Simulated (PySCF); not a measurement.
Finite-field polarisability of F⁺ (fluorine, charge +1)

[He] 2s2 2p4, high-spin 3P determinant. Calculation: PySCF 2.14, in x2c-TZVPPall with one added diffuse shell each of s, p, d type (6s4p3d1f, 40 functions); the spin-free X2C one-electron Hamiltonian (Gaussian nucleus). Frozen: 1s2. Energy changes in a uniform field (μhartree):

```csv
axis,F (au),HF,MP2,CCSD,CCSD(T)
x,0.011,-107.833,-109.808,-109.656,-109.910
x,0.022,-431.375,-439.285,-438.679,-439.697
y,0.011,-95.478,-99.732,-100.278,-100.701
y,0.022,-382.044,-399.087,-401.276,-402.974
```

By symmetry the remaining axis equals x.

(1) Derive α along x at CCSD(T) from the two fields.

(2) And the mean polarisability at each level?

Answers

(1) With ΔE = −αF²/2 − γF⁴/24, α = −(16 ΔE(F) − ΔE(2F))/(6F²) = 1.817 bohr³.

(2) The components xx, yy, zz at CCSD(T) are 1.817, 1.664, 1.817, the third axis being equal by symmetry to one of the two computed. Means: HF 1.714, MP2 1.759, CCSD 1.761, CCSD(T) 1.766 bohr³.
